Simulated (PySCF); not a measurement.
**Computed data sheet: `BrC1=C(C2CC2)C=CP=C1`**

Compound: C8H8BrP.
Numbering: `[Br:1][c:2]1[cH:3][p:4][cH:5][cH:6][c:7]1[CH:8]1[CH2:9][CH2:10]1` (hydrogens: H11 on C3; H12 on C5; H13 on C6; H14 on C8; H15, H16 on C9; H17, H18 on C10)

Structure used (PBE0-D3(BJ)/def2-SVP), in Å, numbered top down from 1:
```
atom  x, y, z in Å
Br1    0.402   -2.829   -0.777
C2     1.147   -1.132   -0.349
C3     2.519   -1.086   -0.143
P4     3.436    0.334    0.255
C5     2.156    1.502    0.278
C6     0.815    1.236    0.032
C7     0.280   -0.025   -0.267
C8    -1.179   -0.191   -0.512
C9    -2.088   -0.665    0.592
C10   -2.205    0.734    0.068
H11    3.075   -2.024   -0.236
H12    2.436    2.538    0.498
H13    0.109    2.071    0.062
H14   -1.408   -0.605   -1.500
H15   -1.641   -0.798    1.581
H16   -2.858   -1.398    0.340
H17   -3.065    0.988   -0.557
H18   -1.875    1.547    0.720
```

Among its groups: C–Br bond and cyclopropane ring.

From PBE0-D3(BJ)/def2-SVP geometry optimisation, gas phase (PySCF):

| Property | Result |
| --- | --- |
| Point group | C1 |
| Rotational constants A, B, C | 0.994, 0.717, 0.429 GHz |

From CAM-B3LYP/def2-SVPD ground state, ΔSCF and vertical TDDFT (core frozen in the response) (PySCF):

| Property | Result |
| --- | --- |
| Dipole moment | 1.99 D |
| HOMO energy | -8.12 eV |
| LUMO energy | -0.64 eV |
| HOMO–LUMO gap | 7.48 eV |
| Lowest singlet excitation | 4.64 eV (267 nm, f = 0.005) |
| Strongest line among the 10 lowest singlet transitions | S7 at 6.05 eV (205 nm, f = 0.358) |
| Lowest triplet excitation (Tamm–Dancoff) | 3.11 eV |
| Static isotropic polarisability | 137.7 au |
| Vertical ionisation energy | 8.67 eV |
| Vertical electron affinity | 0.10 eV |
| Electronic spatial extent ⟨r²⟩ about the centre of nuclear charge | 2390 bohr² |

PBE0/pcSseg-1 ground state and GIAO shieldings, non-relativistic (PySCF):

| Item | Value |
| --- | --- |
| Lowest Hirshfeld atomic charge | -0.12 e on C3 |
| Highest Hirshfeld atomic charge | +0.10 e on P4 |
| 13C chemical shifts (computed TMS as zero) by class | 167.1 (C3), 162.5 (C5), 153.6 (C2), 151.1 (C7), 140.9 (C6), 22.1 (C8), 9.4 (C9/C10) ppm |
| 1H chemical shifts (computed TMS as zero) by class | 9.08 (H11), 8.74 (H12), 7.80 (H13), 2.06 (H14), 1.06 (H16/H17), 0.66 (H15/H18) ppm |
| Isotropic shieldings of nuclei other than C and H, by class | 94 (P4), 1959 (Br1) ppm |
| Mayer bond orders between heavy atoms | Br1–C2 1.11, C2–C3 1.45, C3–P4 1.30, P4–C5 1.31, C5–C6 1.46, C6–C7 1.44, C7–C8 1.06, C8–C9 0.92, C9–C10 0.98, C7–C2 1.27, C10–C8 0.98 |

Monoisotopic mass (most abundant isotopes): 213.9547 u.

From the two ΔSCF values, the fundamental gap I − A is 8.57 eV and the Mulliken electronegativity (I + A)/2 is 4.39 eV. The ΔSCF ionisation energy exceeds −ε(HOMO) by 0.55 eV with CAM-B3LYP. No computed singlet falls in the visible range (750 to 380 nm, 1.65 to 3.26 eV); S1 lies 1.38 eV above its blue end. In wavenumbers S1 is 37400 cm⁻¹ (1 eV = 8065.54 cm⁻¹).

 Relativistic effects, spin–orbit coupling among them, are left out although an element past zinc is present. Atoms bound to Br lack the heavy atom's spin–orbit term in their shielding, so their NMR values are less reliable. NMR classes are plain means over equivalent atoms (diastereotopic ones count apart unless rotation or inversion swaps them), as if these changed places fast; in this geometry the members of some classes differ.

One conformer stands for the species.

Wall times with 18 atoms in the input: PBE0/pcSseg-1 NMR shielding, 63 s; PBE0-D3(BJ)/def2-SVP geometry optimisation, 2.9 min; TDDFT CAM-B3LYP/def2-SVPD, 13 min. They ran on one thread of Arm Neoverse V1. This isn't a like-for-like benchmark. The hosts were shared with other jobs.
